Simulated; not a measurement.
`[NH2][AlH][CH]([SiH3])Cl` → `[NH2][AlH][CH2][SiH2]Cl`  (isomerisation)

Gas-phase electronic energies from the program, PBE0-D4/def2-TZVP geometries. CCSD(T)/CBS adds triple-zeta CCSD(T) − MP2 to the extrapolated MP2 energy (def2 sets, frozen cores). DFT in def2-TZVPP. Each species was taken in one conformer, which may not be the lowest.

`[NH2][AlH][CH]([SiH3])Cl`:

```xyz
12

N     0.070   -1.905    1.642
Al   -0.875   -0.771    0.687
C    -0.029    0.929    0.163
Si    0.326    1.104   -1.670
Cl    1.535    1.119    1.048
H     1.007   -1.718    1.964
H    -0.241   -2.810    1.952
H    -2.352   -1.122    0.243
H    -0.664    1.767    0.470
H     0.997    2.394   -1.976
H    -0.966    1.030   -2.409
H     1.194   -0.017   -2.114
```

`[NH2][AlH][CH2][SiH2]Cl`:

Z-matrix (Å, degrees):
```
C
Al 1 1.959
Si 1 1.843 2 116.7
H 1 1.098 2 108.4 3 122.3
H 1 1.098 2 108.6 3 -122.3
N 2 1.762 1 119.5 3 38.0
H 2 1.584 1 121.9 3 -141.8
Cl 3 2.073 1 109.7 2 -62.2
H 3 1.485 1 114.0 2 179.8
H 3 1.485 1 111.7 2 56.0
H 6 1.008 2 124.3 1 -0.3
H 6 1.007 2 125.0 1 179.8
```

Task: Is it downhill or uphill in electronic energy at CCSD(T)/CBS, and by how much? (Best estimate.)

Result: Computed: Downhill: ΔE = -185.7 kJ/mol.

Task: What do these levels give: PBE-D4, B2PLYP, PBE, r2SCAN, PBE0, MP2/def2-TZVPP, SCS-MP2/def2-TZVPP, CCSD/def2-TZVPP, HF/def2-QZVPP, SCS-MP2/def2-QZVPP, MP2/CBS(def2), CCSD/CBS(def2)? (An estimate is asked.)

Result: The calculation gave: PBE-D4 -177.8, B2PLYP -184.9, PBE -177.8, r2SCAN -188.0, PBE0 -184.9, MP2/def2-TZVPP -191.0, SCS-MP2/def2-TZVPP -185.7, CCSD/def2-TZVPP -185.8, HF/def2-QZVPP -191.1, SCS-MP2/def2-QZVPP -187.2, MP2/CBS(def2) -192.8, CCSD/CBS(def2) -187.7 kJ/mol.

Largest T1 diagnostic among the species: 0.011.

From PBE to PBE0 (25 % exact exchange), in def2-TZVPP and without D4, ΔE moves by −7.0 kJ/mol.

Wall-clock times of runs on species here (12 atoms): PBE-D4/def2-TZVPP single point (2 runs), 2.6 to 2.8 s each; PBE0-D4/def2-TZVPP single point (2 runs), 3.1 to 3.9 s each; MP2/def2-QZVPP single point (2 runs), 22 to 23 s each; PBE0-D4/def2-TZVP relaxation (2 runs), 35 to 61 s each; CCSD(T)/def2-TZVPP single point (2 runs), 2 to 2.9 min each. They ran on 4 threads of Arm Neoverse V2 or Intel Xeon Platinum 8488C. The hosts were shared, so the times are rough. The program was a development build.
